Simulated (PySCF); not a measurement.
PySCF job for Si(NMe2)(SiH3) (C2H9NSi2), SMILES [SiH3][Si]N(C)C (connectivity only; charge and spin as stated), neutral, multiplicity 1, ωB97X/def2-TZVP. Coordinates come from a ωB97X-D3(BJ)/def2-SVP optimisation. One conformer was computed; it need not be the lowest.

```python
import numpy as np
from pyscf import gto, scf, dft, lo
from pyscf.data import radii
from pyscf.prop.polarizability import rks as pol

mol = gto.M(
    atom='''
    Si    1.16179907   -0.13864483    0.00000000
    N    -0.07320399    1.06925044   -0.00000000
    C     0.34257964    2.46994293    0.00000000
    C    -1.52287294    0.94821878   -0.00000000
    H    -0.04155084    2.99503086    0.89312087
    H    -0.04155084    2.99503086   -0.89312086
    H     1.44011969    2.53849856   -0.00000001
    H    -1.95548556    1.43697962   -0.89165626
    H    -1.95548556    1.43697963    0.89165627
    H    -1.84203764   -0.10106052    0.00000001
    Si   -0.19864431   -2.11536402    0.00000000
    H     0.67799956   -3.32783352   -0.00000000
    H    -1.08599390   -2.20561248    1.20617380
    H    -1.08599390   -2.20561247   -1.20617380
    ''',
    basis='def2-TZVP',
    charge=0,
    spin=0,
    symmetry=True,
    max_memory=1600,
    verbose=4,
)
mf = dft.RKS(mol, xc='wb97x').density_fit(auxbasis='def2-universal-jkfit')
mf.grids.level = 3
mf.conv_tol = 1e-10
mf.max_cycle = 100
mf.kernel()
mf.analyze()

# [left out here: the lines that compute and print the populations, bond orders and multipoles]
```

Program output:

```
[...]
MO #186 (A" #65), energy= 3.62660501499852 occ= 0
MO #187 (A" #66), energy= 3.64308235390326 occ= 0
MO #188 (A' #122), energy= 3.67213540824699 occ= 0
MO #189 (A' #123), energy= 3.72545976418593 occ= 0
MO #190 (A' #124), energy= 3.77405725417489 occ= 0
MO #191 (A' #125), energy= 3.84496926405026 occ= 0
MO #192 (A' #126), energy= 4.14645605783915 occ= 0
MO #193 (A" #67), energy= 4.169943849791 occ= 0
MO #194 (A" #68), energy= 4.22995799166399 occ= 0
MO #195 (A' #127), energy= 4.28917933720465 occ= 0
MO #196 (A' #128), energy= 4.35016902787093 occ= 0
MO #197 (A' #129), energy= 4.43783479410682 occ= 0
MO #198 (A' #130), energy= 4.46882234958457 occ= 0
MO #199 (A" #69), energy= 4.57175329955516 occ= 0
MO #200 (A' #131), energy= 4.68343347147847 occ= 0
MO #201 (A" #70), energy= 4.86069352663344 occ= 0
MO #202 (A" #71), energy= 4.94318021721218 occ= 0
MO #203 (A" #72), energy= 5.15614147742503 occ= 0
MO #204 (A' #132), energy= 5.17459687227894 occ= 0
MO #205 (A' #133), energy= 5.22592227221327 occ= 0
MO #206 (A" #73), energy= 5.24453881609648 occ= 0
MO #207 (A' #134), energy= 5.45796652771549 occ= 0
MO #208 (A' #135), energy= 5.51088453699415 occ= 0
MO #209 (A' #136), energy= 5.63025828605529 occ= 0
MO #210 (A' #137), energy= 5.70361169860071 occ= 0
MO #211 (A" #74), energy= 6.189039062494 occ= 0
MO #212 (A" #75), energy= 6.28335501236121 occ= 0
MO #213 (A' #138), energy= 6.32783312770557 occ= 0
MO #214 (A' #139), energy= 6.42737960436406 occ= 0
MO #215 (A' #140), energy= 6.53624455813405 occ= 0
MO #216 (A' #141), energy= 6.77831592958762 occ= 0
MO #217 (A' #142), energy= 10.6304021380739 occ= 0
MO #218 (A' #143), energy= 10.7192705080923 occ= 0
MO #219 (A' #144), energy= 22.3448899375844 occ= 0
MO #220 (A' #145), energy= 22.4462617062418 occ= 0
MO #221 (A' #146), energy= 32.424077878378 occ= 0
 ** Mulliken pop on meta-lowdin orthogonal AOs  **
 ** Mulliken pop  **
pop of  0 Si 1s           1.99999
pop of  0 Si 2s           1.99970
pop of  0 Si 3s           1.61280
pop of  0 Si 4s           0.00820
pop of  0 Si 5s           0.00031
pop of  0 Si 2px          1.99988
pop of  0 Si 2py          1.99985
pop of  0 Si 2pz          1.99980
pop of  0 Si 3px          1.12355
pop of  0 Si 3py          0.65985
pop of  0 Si 3pz          0.34606
pop of  0 Si 4px          0.00288
pop of  0 Si 4py          0.00664
pop of  0 Si 4pz          0.00113
pop of  0 Si 5px          0.00069
pop of  0 Si 5py          0.00086
pop of  0 Si 5pz          0.00010
pop of  0 Si 6px          0.00013
pop of  0 Si 6py          0.00007
pop of  0 Si 6pz          0.00002
pop of  0 Si 3dxy         0.01424
pop of  0 Si 3dyz         0.00665
pop of  0 Si 3dz^2        0.01051
pop of  0 Si 3dxz         0.01193
pop of  0 Si 3dx2-y2      0.00171
pop of  0 Si 4dxy         0.00152
pop of  0 Si 4dyz         0.00039
pop of  0 Si 4dz^2        0.00010
pop of  0 Si 4dxz         0.00009
pop of  0 Si 4dx2-y2      0.00084
pop of  0 Si 4f-3         0.00019
pop of  0 Si 4f-2         0.00016
pop of  0 Si 4f-1         0.00007
pop of  0 Si 4f+0         0.00032
pop of  0 Si 4f+1         0.00028
pop of  0 Si 4f+2         0.00005
pop of  0 Si 4f+3         0.00061
pop of  1 N 1s            1.99994
pop of  1 N 2s            1.28318
pop of  1 N 3s            0.00161
pop of  1 N 4s            0.00130
pop of  1 N 5s            0.00011
pop of  1 N 2px           1.20365
pop of  1 N 2py           1.23777
pop of  1 N 2pz           1.57243
pop of  1 N 3px           0.00081
pop of  1 N 3py           0.00102
pop of  1 N 3pz           0.01216
pop of  1 N 4px           0.00108
pop of  1 N 4py           0.00070
pop of  1 N 4pz           0.00007
pop of  1 N 3dxy          0.00126
pop of  1 N 3dyz          0.00058
pop of  1 N 3dz^2         0.00209
pop of  1 N 3dxz          0.00059
pop of  1 N 3dx2-y2       0.00098
pop of  1 N 4dxy          0.00029
pop of  1 N 4dyz          0.00021
pop of  1 N 4dz^2         0.00031
pop of  1 N 4dxz          0.00020
pop of  1 N 4dx2-y2       0.00018
pop of  1 N 4f-3          0.00020
pop of  1 N 4f-2          0.00003
pop of  1 N 4f-1          0.00032
pop of  1 N 4f+0          0.00036
pop of  1 N 4f+1          0.00036
pop of  1 N 4f+2          0.00000
pop of  1 N 4f+3          0.00037
pop of  2 C 1s            1.99991
pop of  2 C 2s            1.02285
pop of  2 C 3s            0.00192
pop of  2 C 4s            0.00085
pop of  2 C 5s            0.00005
pop of  2 C 2px           1.12881
pop of  2 C 2py           0.90953
pop of  2 C 2pz           1.13385
pop of  2 C 3px           0.00225
pop of  2 C 3py           0.00390
pop of  2 C 3pz           0.00257
pop of  2 C 4px           0.00029
pop of  2 C 4py           0.00047
pop of  2 C 4pz           0.00012
pop of  2 C 3dxy          0.00075
pop of  2 C 3dyz          0.00276
pop of  2 C 3dz^2         0.00153
pop of  2 C 3dxz          0.00089
pop of  2 C 3dx2-y2       0.00182
pop of  2 C 4dxy          0.00015
pop of  2 C 4dyz          0.00009
pop of  2 C 4dz^2         0.00009
pop of  2 C 4dxz          0.00004
pop of  2 C 4dx2-y2       0.00026
pop of  2 C 4f-3          0.00009
pop of  2 C 4f-2          0.00006
pop of  2 C 4f-1          0.00074
pop of  2 C 4f+0          0.00001
pop of  2 C 4f+1          0.00050
pop of  2 C 4f+2          0.00003
pop of  2 C 4f+3          0.00050
pop of  3 C 1s            1.99991
pop of  3 C 2s            1.02030
pop of  3 C 3s            0.00219
pop of  3 C 4s            0.00085
pop of  3 C 5s            0.00006
pop of  3 C 2px           0.89628
pop of  3 C 2py           1.14080
pop of  3 C 2pz           1.13550
pop of  3 C 3px           0.00432
pop of  3 C 3py           0.00208
pop of  3 C 3pz           0.00265
pop of  3 C 4px           0.00053
pop of  3 C 4py           0.00042
pop of  3 C 4pz           0.00009
pop of  3 C 3dxy          0.00067
pop of  3 C 3dyz          0.00118
pop of  3 C 3dz^2         0.00142
pop of  3 C 3dxz          0.00247
pop of  3 C 3dx2-y2       0.00207
pop of  3 C 4dxy          0.00024
pop of  3 C 4dyz          0.00007
pop of  3 C 4dz^2         0.00015
pop of  3 C 4dxz          0.00006
pop of  3 C 4dx2-y2       0.00015
pop of  3 C 4f-3          0.00017
pop of  3 C 4f-2          0.00008
pop of  3 C 4f-1          0.00073
pop of  3 C 4f+0          0.00001
pop of  3 C 4f+1          0.00049
pop of  3 C 4f+2          0.00001
pop of  3 C 4f+3          0.00043
pop of  4 H 1s            0.88834
pop of  4 H 2s            0.00375
pop of  4 H 3s            0.00229
pop of  4 H 2px           0.00016
pop of  4 H 2py           0.00026
pop of  4 H 2pz           0.00064
pop of  5 H 1s            0.88834
pop of  5 H 2s            0.00375
pop of  5 H 3s            0.00229
pop of  5 H 2px           0.00016
pop of  5 H 2py           0.00026
pop of  5 H 2pz           0.00064
pop of  6 H 1s            0.86947
pop of  6 H 2s            0.00416
pop of  6 H 3s            0.00234
pop of  6 H 2px           0.00090
pop of  6 H 2py           0.00011
pop of  6 H 2pz           0.00004
pop of  7 H 1s            0.88516
pop of  7 H 2s            0.00384
pop of  7 H 3s            0.00233
pop of  7 H 2px           0.00023
pop of  7 H 2py           0.00022
pop of  7 H 2pz           0.00063
pop of  8 H 1s            0.88516
pop of  8 H 2s            0.00384
pop of  8 H 3s            0.00233
pop of  8 H 2px           0.00023
pop of  8 H 2py           0.00022
pop of  8 H 2pz           0.00063
pop of  9 H 1s            0.87520
pop of  9 H 2s            0.00399
pop of  9 H 3s            0.00215
pop of  9 H 2px           0.00024
pop of  9 H 2py           0.00074
pop of  9 H 2pz           0.00007
pop of  10 Si 1s          1.99999
pop of  10 Si 2s          1.99969
pop of  10 Si 3s          1.12283
pop of  10 Si 4s          0.00214
pop of  10 Si 5s          0.00019
pop of  10 Si 2px         1.99985
pop of  10 Si 2py         1.99986
pop of  10 Si 2pz         1.99985
pop of  10 Si 3px         0.87303
pop of  10 Si 3py         0.93166
pop of  10 Si 3pz         0.83981
pop of  10 Si 4px         0.00662
pop of  10 Si 4py         0.00568
pop of  10 Si 4pz         0.00668
pop of  10 Si 5px         0.00051
pop of  10 Si 5py         0.00034
pop of  10 Si 5pz         0.00042
pop of  10 Si 6px         0.00004
pop of  10 Si 6py         0.00003
pop of  10 Si 6pz         0.00004
pop of  10 Si 3dxy        0.00957
pop of  10 Si 3dyz        0.00057
pop of  10 Si 3dz^2       0.00724
pop of  10 Si 3dxz        0.00873
pop of  10 Si 3dx2-y2     0.00286
pop of  10 Si 4dxy        0.00190
pop of  10 Si 4dyz        0.00025
pop of  10 Si 4dz^2       0.00111
pop of  10 Si 4dxz        0.00220
pop of  10 Si 4dx2-y2     0.00084
pop of  10 Si 4f-3        0.00009
pop of  10 Si 4f-2        0.00003
pop of  10 Si 4f-1        0.00008
pop of  10 Si 4f+0        0.00004
pop of  10 Si 4f+1        0.00113
pop of  10 Si 4f+2        0.00011
pop of  10 Si 4f+3        0.00081
pop of  11 H 1s           1.08077
pop of  11 H 2s           0.00243
pop of  11 H 3s           0.00040
pop of  11 H 2px          0.00119
pop of  11 H 2py          0.00238
pop of  11 H 2pz          0.00003
pop of  12 H 1s           1.08380
pop of  12 H 2s           0.00227
pop of  12 H 3s           0.00055
pop of  12 H 2px          0.00126
pop of  12 H 2py          0.00006
pop of  12 H 2pz          0.00229
pop of  13 H 1s           1.08380
pop of  13 H 2s           0.00227
pop of  13 H 3s           0.00055
pop of  13 H 2px          0.00126
pop of  13 H 2py          0.00006
pop of  13 H 2pz          0.00229
 [note: PySCF takes these on meta-Lowdin orbitals]
 ** Mulliken atomic charges  **
charge of    0Si =      0.18781
charge of    1N =     -0.32413
charge of    2C =     -0.21769
charge of    3C =     -0.21637
charge of    4H =      0.10456
charge of    5H =      0.10456
charge of    6H =      0.12298
charge of    7H =      0.10759
charge of    8H =      0.10759
charge of    9H =      0.11761
charge of   10Si =      0.17315
charge of   11H =     -0.08720
charge of   12H =     -0.09023
charge of   13H =     -0.09023
Dipole moment(X, Y, Z, Debye): -1.39104,  2.10563,  0.00000
Mulliken charges [ 0.0204 -0.1444 -0.2669 -0.2626  0.1198  0.1198  0.1442  0.1254  0.1254
  0.1284  0.0008 -0.0379 -0.0361 -0.0361] spin [0. 0. 0. 0. 0. 0. 0. 0. 0. 0. 0. 0. 0. 0.]
lowdin charges [ 0.0748 -0.0372 -0.3287 -0.3154  0.1124  0.1124  0.1185  0.1158  0.1158
  0.1199  0.0413 -0.0434 -0.0431 -0.0431] spin [0. 0. 0. 0. 0. 0. 0. 0. 0. 0. 0. 0. 0. 0.]
meta_lowdin charges [ 0.1878 -0.3241 -0.2177 -0.2164  0.1046  0.1046  0.123   0.1076  0.1076
  0.1176  0.1731 -0.0872 -0.0902 -0.0902] spin [0. 0. 0. 0. 0. 0. 0. 0. 0. 0. 0. 0. 0. 0.]
IAO charges [ 0.2472 -0.4068 -0.2887 -0.2836  0.1314  0.1314  0.151   0.1346  0.1346
  0.1429  0.2595 -0.1138 -0.1199 -0.1199] spin [0. 0. 0. 0. 0. 0. 0. 0. 0. 0. 0. 0. 0. 0.]
bond order Si1-N2: Mayer 1.282, Wiberg (Lowdin) 1.619
bond order Si1-C3: Mayer 0.023, Wiberg (Lowdin) 0.256
bond order N2-C3: Mayer 0.933, Wiberg (Lowdin) 1.295
bond order Si1-C4: Mayer 0.030, Wiberg (Lowdin) 0.185
bond order N2-C4: Mayer 0.919, Wiberg (Lowdin) 1.303
bond order C3-C4: Mayer -0.008, Wiberg (Lowdin) 0.184
bond order C3-H5: Mayer 0.969, Wiberg (Lowdin) 0.918
bond order C3-H6: Mayer 0.969, Wiberg (Lowdin) 0.918
bond order C3-H7: Mayer 0.970, Wiberg (Lowdin) 0.904
bond order C4-H8: Mayer 0.969, Wiberg (Lowdin) 0.915
bond order C4-H9: Mayer 0.969, Wiberg (Lowdin) 0.915
bond order C4-H10: Mayer 0.971, Wiberg (Lowdin) 0.894
bond order Si1-Si11: Mayer 0.969, Wiberg (Lowdin) 1.212
bond order N2-Si11: Mayer 0.009, Wiberg (Lowdin) 0.111
bond order Si11-H12: Mayer 0.968, Wiberg (Lowdin) 0.967
bond order Si11-H13: Mayer 0.946, Wiberg (Lowdin) 0.961
bond order Si11-H14: Mayer 0.946, Wiberg (Lowdin) 0.961
dipole / D [-1.391   2.1056  0.    ] traceless quadrupole (Buckingham) / D A [[-3.513  -2.4595 -0.    ]
 [-2.4595  1.3812  0.    ]
 [-0.      0.      2.1318]]
ESP charges [-0.3375  0.3763 -0.4639 -0.3808  0.1339  0.1339  0.1342  0.1073  0.1073
  0.1112  0.5465 -0.1414 -0.1636 -0.1636]
Isotropic polarizability 96.5794214588
Polarizability anisotropy 41.0344194962
```

The run converged.
